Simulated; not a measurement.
A nudged elastic band was laid between two geometries of Cl4H3NSn (9 atoms, charge 0, multiplicity 1).

Level of theory: RKS PBE0-D4/def2-SVP.

```json
{
  "movable images": "5",
  "climbing image": "yes",
  "spring": "5.0 eV/Å²",
  "optimiser": "quadratic models (default)",
  "start path": "through a guess of the saddle point",
  "force threshold": "0.03 eV/Å",
  "iteration limit": "60",
  "end points": "relaxed"
}
```

First end point:

```xyz
9
Properties=species:S:1:pos:R:3
Sn -0.109 0.015 0.153
Cl 0.493 -0.173 2.424
Cl 2.053 0.050 -0.765
Cl -0.838 2.116 -0.629
Cl -0.907 -1.913 -0.944
N -2.287 -0.020 1.075
H -2.809 -0.808 0.690
H -2.769 0.850 0.847
H -2.227 -0.118 2.090
```

Last end point:

```xyz
9
Properties=species:S:1:pos:R:3
Sn -0.629 -0.013 -0.488
Cl -0.298 1.012 3.227
Cl 1.395 -0.997 0.037
Cl -0.458 2.276 -0.761
Cl -1.364 -0.926 -2.503
N -1.950 -0.384 1.021
H -2.105 -1.386 1.147
H -2.856 0.052 0.839
H -1.132 0.366 2.422
```

What changes between the two ends?

Bonds broken: Sn1–Cl2, N6–H9. Bonds formed: Cl2–H9. Cl4H3NSn becomes Cl3H2NSn + ClH.

Give the energies along the band, and the barrier.

The forces met the threshold. The highest image is number 4 of 0 to 6, 140.8 kJ/mol above the first end and 4.9 kJ/mol above the last; the last end lies 135.9 kJ/mol above the first. A vibrational analysis at the climbing image gives one clearly imaginary mode, 157i cm⁻¹: a first-order saddle point. The orbitals stay closed-shell, which can raise the energy where a bond breaks towards radicals; this wasn't checked here.

```
image  path coordinate (Å)  energy (kJ/mol)  Sn1–Cl2 (Å)  N6–H9 (Å)  Cl2–H9 (Å)
    0                 0.00              0.0         2.36       1.02        2.74
    1                 1.07              9.0         2.37       1.02        2.68
    2                 2.14             26.7         2.39       1.02        2.58
    3                 3.21             38.0         2.45       1.03        2.30
    4                 4.28            140.8         3.09       1.51        1.41
    5                 4.68            137.2         3.49       1.71        1.34
    6                 5.09            135.9         3.87       1.79        1.33
```

What is the geometry of the highest image?


```xyz
9
Properties=species:S:1:pos:R:3
Sn -0.556 0.074 -0.262
Cl -0.121 1.044 2.644
Cl 1.440 -1.036 0.104
Cl -0.453 2.333 -0.741
Cl -1.383 -0.884 -2.232
N -2.021 -0.406 1.137
H -2.148 -1.419 1.202
H -2.922 -0.001 0.876
H -1.235 0.295 2.214
```

What are the harmonic wavenumbers there?

157i, 53, 69, 105, 110, 126, 129, 189, 239, 366, 388, 416, 560, 724, 842, 989, 1036, 1527, 1578, 3510, 3612 cm⁻¹.

The band took 25 iterations and about 23 core-minutes.

Time of the run: 6.1 min on 4 threads of Arm Neoverse V1, with other jobs on the host, peak memory 0.4 GiB.
